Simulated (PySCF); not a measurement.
Method: PBE0-D4/def2-TZVP (PySCF). Isolated molecules, 0 K electronic values unless said otherwise. Excitations are Tamm–Dancoff values on a coarser integration grid. The basis has no diffuse functions, so Rydberg states are missing or too high.

Reference species (SMILES): `C1[CH+]CC=CN=1` (not the most basic site) (charge +1, multiplicity 1).

```json
{
  "T1 excitation (TDA)": "1.33 eV",
  "adiabatic ionisation energy (no zero-point term)": "14.81 eV",
  "HOMO–LUMO gap": "3.81 eV"
}
```

After one change: the T1 excitation (TDA) rises by 2.76 eV; the adiabatic ionisation energy (no zero-point term) goes up by 0.55 eV; the HOMO–LUMO gap rises by 2.64 eV.

What was changed between the two runs? The new species is one of these.
A. `C1=CC[N+]C=C1` (not the most basic site)
B. `C1=CN=CC[CH+]1` (not the most basic site)
C. `c1cc[nH+]cc1`

C, `c1cc[nH+]cc1`
